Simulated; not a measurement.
Isomers of C₂H₅NOSi, relaxed with PBE0-D4/def2-TZVP; electronic energies, one conformer each and not always the lowest. Functionals use def2-TZVPP; CBS adds triple-zeta CCSD(T) − MP2 to the MP2 limit of def2-TZVPP and def2-QZVPP.

Problem. Order them by energy at frozen-core CCSD(T)/CBS, lowest first. (Best estimate.)
A. `C1=NCO[SiH2]1`
B. `O=C/N=C\[SiH3]`
C. `OC1N=C1[SiH3]`
D. `CO[SiH2]C#N`
E. `[SiH3]C1=NCO1`
F. `NC1=C[SiH2]O1`
G. `CO[SiH]1C=N1`
H. `OC1=NC[SiH2]1`

Solution. D (0.0 kJ/mol), A (44.5 kJ/mol), F (67.4 kJ/mol), G (135.1 kJ/mol), H (175.5 kJ/mol), B (193.1 kJ/mol), E (253.9 kJ/mol), C (281.3 kJ/mol).

Problem. How do B3LYP-D4, B2PLYP, HF/CBS(def2), PBE0-D4 place them (kJ/mol, against `CO[SiH2]C#N`)? (Best estimate.)

Solution. Computed: 
| isomer | B3LYP-D4 | B2PLYP | HF/CBS(def2) | PBE0-D4 |
| --- | --- | --- | --- | --- |
| `OC1N=C1[SiH3]` | 277.7 | 288.0 | 319.9 | 244.8 |
| `NC1=C[SiH2]O1` | 62.8 | 73.3 | 98.7 | 21.9 |
| `C1=NCO[SiH2]1` | 41.7 | 53.5 | 72.2 | 13.3 |
| `[SiH3]C1=NCO1` | 248.8 | 259.3 | 293.6 | 214.5 |
| `OC1=NC[SiH2]1` | 171.8 | 183.8 | 224.6 | 131.7 |
| `CO[SiH]1C=N1` | 133.6 | 141.4 | 163.7 | 110.9 |
| `O=C/N=C\[SiH3]` | 170.8 | 189.3 | 210.7 | 158.9 |

B3LYP here is the variant with VWN-RPA as its local correlation; programs differ in this.

Wall-clock times of runs on species here (10 atoms): PBE0-D4/def2-TZVPP single point (8 runs), 1.4 to 3.9 s each; PBE0-D4/def2-TZVP vibrational analysis (4 runs), 70 s to 3.2 min each. They ran on 4 threads of various AMD EPYC and Arm Neoverse processors (where recorded). Some hosts were shared, so the times are rough. The program was a development build.
